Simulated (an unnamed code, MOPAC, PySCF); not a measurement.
Pair of molecules: H3NSe (SMILES N[SeH]) (first 5 atoms) with HF (SMILES F); geometry from B3LYP-D3(BJ)/def2-TZVP.
(charge 0, multiplicity 1):
```xyz
7

N     -1.00136     0.59996     0.75958
Se    -0.20056    -0.94693     0.04937
H     -0.82625     1.39768     0.15967
H     -2.00116     0.46821     0.85936
H     -0.92867    -0.99732    -1.24003
F      0.07896     1.03359     3.15012
H     -0.31807     0.88956     2.29185
```

Counterpoise-corrected where a basis set is named; no monomer relaxation. Rows marked so take none.

Frozen-core correlation. Filled d and f shells under p-block atoms count as core. CBS: X⁻³ extrapolation of the correlation energy, Hartree–Fock from the larger set. Rows in 6-31G* carry no dispersion term and start afresh at each structure (6-31G* with six Cartesian d functions); the Pople sets are all-electron and without relativity. MP2/6-31G* freezes PySCF's default core, which leaves 3d correlated. The state reached by PM3, PM6, PM7 isn't checked; PM7 holds dispersion and hydrogen-bond terms.

Run with the unnamed code (Gaussian orbitals); MOPAC for PM3, PM6, PM7 (differences of heats of formation); PySCF for 6-31G* rows, the dispersion terms. Each number belongs to the level named beside it.

Other levels give for the interaction energy: PBE/def2-TZVPPD -11.52; B3LYP/def2-TZVPPD -10.77; B3LYP-D3(BJ)/def2-TZVPPD -12.02; wB97M-V/def2-TZVPPD -11.17; MP2/CBS(aug-cc-pVTZ, aug-cc-pVQZ) + ΔCCSD(T)/aug-cc-pVTZ -10.97 kcal/mol.

Q: What do these common cheap choices give for the same quantity: PM3, PM6, PM7, HF/6-31G* (no counterpoise), B3LYP/6-31G*, B3LYP/6-31G* (no counterpoise), MP2/6-31G*, MP2/6-31G* (no counterpoise)?

A: PM3 -3.43; PM6 -0.86; PM7 -3.69; HF/6-31G* (no counterpoise) -9.89; B3LYP/6-31G* -10.22; B3LYP/6-31G* (no counterpoise) -12.22; MP2/6-31G* -9.06; MP2/6-31G* (no counterpoise) -12.02 kcal/mol. They span -12.22 to -0.86 kcal/mol.

The unnamed code is a quantum-chemistry and plane-wave program.
